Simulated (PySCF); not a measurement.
Species: C₅H₁₂Se.
Bonds: C1–C2, C2–C3, C3–Se4, Se4–C5, C5–C6. Hydrogens: H7, H8, H9 on C1; H10, H11 on C2; H12, H13 on C3; H14, H15 on C5; H16, H17, H18 on C6.

Method: core-valence-separated Tamm–Dancoff BHandHLYP/aug-pcX-1 (pcseg-1 on H, def2-SVPD on Se) in PySCF, non-relativistic, gas phase, PBE0-D3(BJ)/def2-SVP geometry.

Computed carbon K-edge spectrum, Gaussian lines of 0.5 eV full width, highest printed point 100; it ends one width below the last computed root. No empirical shift is added; at this level the pattern usually sits a few eV under experiment.

(photon energy (eV), absorption): (284.3, 1), (284.4, 3), (284.5, 9), (284.6, 20), (284.7, 37), (284.8, 56), (284.9, 68), (285.0, 69), (285.1, 58), (285.2, 43), (285.3, 31), (285.4, 24), (285.5, 20), (285.6, 19), (285.7, 23), (285.8, 33), (285.9, 52), (286.0, 75), (286.1, 93), (286.2, 100), (286.3, 92), (286.4, 76), (286.5, 61), (286.6, 55), (286.7, 55)

Where are the maxima, and which lines make them up?

2 maxima:
- 284.9 eV: C3 (sp3 carbon bound to selenium), 284.91 eV, f = 0.052, 48 % of the height at the exact maximum; C5 (sp3 carbon bound to selenium), 284.96 eV, f = 0.050, 48 % of the height at the exact maximum
- 286.2 eV: C5 + C6 (sp3 carbon bound to selenium and methyl carbon), 286.20 eV, f = 0.046, sum of 2, 30 % of the height at the exact maximum; C2 (chain CH2 carbon), 286.24 eV, f = 0.031, 20 % of the height at the exact maximum; C1 (methyl carbon), 286.12 eV, f = 0.025, 15 % of the height at the exact maximum; C6 (methyl carbon), 286.37 eV, f = 0.027, 13 % of the height at the exact maximum

Further lines of some strength in the range: C1, 285.26 eV, f = 0.009; C6, 285.34 eV, f = 0.007; C2, 285.53 eV, f = 0.014; C1, 285.97 eV, f = 0.026; C3, 286.15 eV, f = 0.015.

Roots within 0.03 eV on the same or equivalent atoms count as one line; shares under 12 % aren't listed.

Vibrational structure and lifetime widths aren't in the curve. The ionisation threshold wasn't computed; near and above it a finite basis only mimics Rydberg series and continuum. The BHandHLYP/aug-pcX-1 (pcseg-1 on H, def2-SVPD on Se) calculation is non-relativistic and has no spin–orbit coupling, an omission that weighs most on selenium.

Conformer computed: `[CH3:1][CH2:2][CH2:3][Se:4][CH2:5][CH3:6]`: C1–C2–C3–Se4 -65°, C2–C3–Se4–C5 -179°, C3–Se4–C5–C6 179°.

One conformer stands for the species.

Run time: the PySCF run behind this (18 atoms in its input) took 50 s on one thread of AMD EPYC, with a peak memory of 1.3 GiB. The host was shared with other jobs.
